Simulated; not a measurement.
A set of 12 reactions (substitution), with CCSD(T)/CBS values in kJ/mol:

```csv
reaction,ΔE
`CC(F)OC=N` + `C1N[SiH2]1` → `CN1C[SiH2]1` + `N=COCF`,75.3
`CN[SiH](Cl)OC` + `[SiH3]N[AsH2]` → `C[AsH]N[SiH3]` + `CO[SiH](N)Cl`,-62.4
`B/C=C/C` + H–F → `C/C=C\F` + BH₃,116.5
`[OH][GeH2][NH]CF` + `O[SiH3]` → `FCO[SiH3]` + `[NH2][GeH2][OH]`,31.3
`CNCOC` + `COB(O)O` → `COB(O)OC` + `CNCO`,17.8
`NC(S)N[SiH3]` + NH₃ → `NC(N)S` + `N[SiH3]`,8.4
`FC[SiH2]CI` + HI → `ICI` + `FC[SiH3]`,60.4
`[CH3][In]([CH3])[CH3]` + `C[AsH][SiH3]` → `C[As](C)[SiH3]` + `[CH3][InH][CH3]`,11.4
`CC(C)CCO` + `CC(C)(C)O` → `CC(C)COC(C)(C)C` + CH₃OH,47.6
`CC(=O)OC(C)C` + `[NH2][In]([Cl])[Cl]` → `CC(C)[NH][In]([Cl])[Cl]` + `CC(=O)O`,-0.3
`CBCS` + `[OH][Cd][Cl]` → `C[O][Cd][Cl]` + `BCS`,142.4
`CC1=C(F)[SiH2]1` + `[Cl][Al]([Cl])[SeH]` → `C[Se][Al]([Cl])[Cl]` + `FC1=C[SiH2]1`,24.5
```

Calculated with an electronic-structure code (gas phase, PBE0-D4/def2-TZVP geometries, no zero-point term in ΔE). CBS: MP2 limit from def2 TZ/QZ plus the TZ coupled-cluster correction, frozen cores. This one scheme is used for every species. Double bonds are as drawn, so ΔE can hold a change between cis and trans. Functionals use def2-TZVPP. B3LYP here is the variant with VWN-RPA as its local correlation; programs differ in this. Elements past krypton have def2 core potentials. For As, Cd, Ge, I, In, Se outer-core shells are correlated without core-valence functions, which leaves a few kJ/mol of doubt a bond. Scalar relativity is left out up to krypton. One conformer a species, not always the lowest. Close contacts that the SMILES don't draw, and that count in the energies: S···B 2.15 Å in `CBCS`.

Q: Give the mean, mean absolute and largest difference (level minus CCSD(T)/CBS, kJ/mol) for: r2SCAN-D4, B3LYP-D4, ωB97X-V, ωB97M-V, PBE, r2SCAN, PBE0, MP2/def2-TZVPP, SCS-MP2/def2-TZVPP, CCSD/def2-TZVPP, CCSD(T)/def2-TZVPP, SCS-MP2/def2-QZVPP, HF/CBS(def2), MP2/CBS(def2). (Estimate.)

A: the program gave:
```
             level  mean  mean absolute  largest
         r2SCAN-D4   0.0            3.3     -9.1
          B3LYP-D4  -2.8            4.9    -13.7
           ωB97X-V  -2.2            5.5    -17.7
           ωB97M-V  -0.5            3.5    -11.5
               PBE  -0.8            3.7     -9.1
            r2SCAN  -0.1            3.2     -9.9
              PBE0  -0.1            3.6     -7.0
    MP2/def2-TZVPP   0.7            3.0      8.9
SCS-MP2/def2-TZVPP  -2.1            2.3     -6.7
   CCSD/def2-TZVPP  -1.5            3.5    -10.7
CCSD(T)/def2-TZVPP  -0.9            2.0     -5.5
SCS-MP2/def2-QZVPP  -1.6            1.7     -5.2
      HF/CBS(def2)  -6.7           13.0    -50.1
     MP2/CBS(def2)   1.6            4.2     12.8
```

The largest T1 diagnostic in the set is 0.016, for `C[O][Cd][Cl]` (customary mark 0.02).

CCSD(T)/CBS is a level of theory with its own doubt, and the functionals carry their triple-zeta basis error, so these figures describe this set and don't rank the functionals.

Wall-clock times of runs on species here (2 to 27 atoms): PBE0-D4/def2-TZVPP single point (48 runs), 0.15 to 11 s each on 2 to 4 threads, plus one NVIDIA H100 GPU for 5 of the runs; CCSD(T)/def2-QZVPP single point (6 runs), 0.75 to 87 s each on 2 to 4 threads; MP2/def2-QZVPP single point (42 runs), 3.6 to 55 s each on 2 to 4 threads, plus one NVIDIA H100 GPU for 6 of the runs; PBE0-D4/def2-TZVP vibrational analysis (39 runs), 1.2 s to 6 min each on 2 to 4 threads, plus one NVIDIA H100 GPU for one of the runs. They ran on various AMD EPYC, Arm Neoverse and Intel Xeon processors (where recorded). Some hosts and some GPUs were shared, so the times are rough. The program was a development build.
